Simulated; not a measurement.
Cost and result for the atomization energy of `C[CH2][AlH][CH3]` (13 atoms, 12 bonds).

```json
{"atom": "C1", "x (Å)": "-1.580", "y (Å)": "-0.544", "z (Å)": "-0.647"}
{"atom": "C2", "x (Å)": "-0.509", "y (Å)": "0.391", "z (Å)": "-1.205"}
{"atom": "Al3", "x (Å)": "1.084", "y (Å)": "0.677", "z (Å)": "-0.096"}
{"atom": "C4", "x (Å)": "1.318", "y (Å)": "-0.175", "z (Å)": "1.648"}
{"atom": "H5", "x (Å)": "-1.186", "y (Å)": "-1.549", "z (Å)": "-0.467"}
{"atom": "H6", "x (Å)": "-1.971", "y (Å)": "-0.186", "z (Å)": "0.310"}
{"atom": "H7", "x (Å)": "-2.434", "y (Å)": "-0.650", "z (Å)": "-1.323"}
{"atom": "H8", "x (Å)": "-0.165", "y (Å)": "0.034", "z (Å)": "-2.186"}
{"atom": "H9", "x (Å)": "-0.940", "y (Å)": "1.378", "z (Å)": "-1.421"}
{"atom": "H10", "x (Å)": "2.229", "y (Å)": "1.645", "z (Å)": "-0.643"}
{"atom": "H11", "x (Å)": "0.487", "y (Å)": "-0.827", "z (Å)": "1.928"}
{"atom": "H12", "x (Å)": "1.433", "y (Å)": "0.579", "z (Å)": "2.435"}
{"atom": "H13", "x (Å)": "2.236", "y (Å)": "-0.773", "z (Å)": "1.668"}
```

Charge 0, multiplicity 1. Geometry: relaxed with PBE0-D4/def2-TZVP. It is one conformer, not always the lowest. Program: an electronic-structure code. All runs use 4 threads of a server CPU on a shared host. Times are those of one run each, without the atoms' runs, and a repeat can differ threefold. Electronic energies, without spin–orbit coupling; frozen cores. CCSD(T)/CBS adds CCSD(T) − MP2 in def2-TZVPP to the MP2 limit, and its time is that of the two runs behind it. T1 = 0.009. B3LYP takes the VWN-RPA correlation (the form of Gaussian; ORCA's B3LYP/G). HSE06 is the plane-wave form, built on full-range PBE exchange.

CCSD(T)/CBS is a level of theory with its own doubt, some kJ/mol a heavy atom from the limit and from the frozen cores, so smaller differences don't rank the functionals.

| level | functions | wall time | atomization (kJ/mol) | difference from CCSD(T)/CBS | per bond |
| --- | --- | --- | --- | --- | --- |
| LDA (SPW92)/def2-TZVPP | 261 | 1 s | 5203.6 | 541.1 | 45.1 |
| revPBE-D4/def2-TZVPP | 261 | 1.8 s | 4613.2 | -49.3 | -4.1 |
| BLYP-D4/def2-TZVPP | 261 | 1.8 s | 4624.5 | -38.0 | -3.2 |
| PBE-D4/def2-TZVPP (with forces) | 261 | 2 s | 4698.4 | 35.9 | 3.0 |
| HSE06-D4/def2-TZVPP | 261 | 2.7 s | 4667.5 | 5.0 | 0.4 |
| CAM-B3LYP-D4/def2-TZVPP | 261 | 2.7 s | 4682.2 | 19.7 | 1.6 |
| CCSD(T)/def2-SVP | 105 | 2.9 s | 4469.0 | -193.5 | -16.1 |
| r2SCANh-D4/def2-TZVPP | 261 | 3.6 s | 4658.0 | -4.5 | -0.4 |
| B3LYP-D4/def2-TZVPP (with forces) | 261 | 3.8 s | 4664.3 | 1.8 | 0.2 |
| ωB97X-V/def2-TZVPP | 261 | 6 s | 4668.7 | 6.2 | 0.5 |
| MP2/def2-QZVPP | 511 | 18 s | 4640.2 | -22.3 | -1.9 |
| CCSD(T)/def2-TZVPP | 261 | 72 s | 4565.7 | -96.8 | -8.1 |
| CCSD(T)/CBS(def2) | – | 90 s | 4662.5 | 0.0 | 0.0 |

From BLYP to BHLYP (50 % exact exchange), in def2-TZVPP and without D4, the atomization energy moves by −20.3 kJ/mol: exact exchange takes away binding that semilocal exchange gives to molecules. In def2-TZVPP, CCSD(T) changes the Hartree–Fock value by +997.1 kJ/mol (the triples alone add +45.5 kJ/mol) and MP2 changes it by +1014.5 kJ/mol; breaking electron pairs costs correlation energy, which Hartree–Fock lacks. At CCSD(T), def2-SVP lies −193.4 kJ/mol from the extrapolated value and def2-TZVPP −96.7 kJ/mol: correlation converges slowly with the basis, and small sets miss more of it in the bonded molecule than in its fragments.

Hardware for the timed runs behind this: 2 to 4 threads of Intel Xeon at 2.8 GHz (where recorded). Some machines were shared, and the program was a development build.
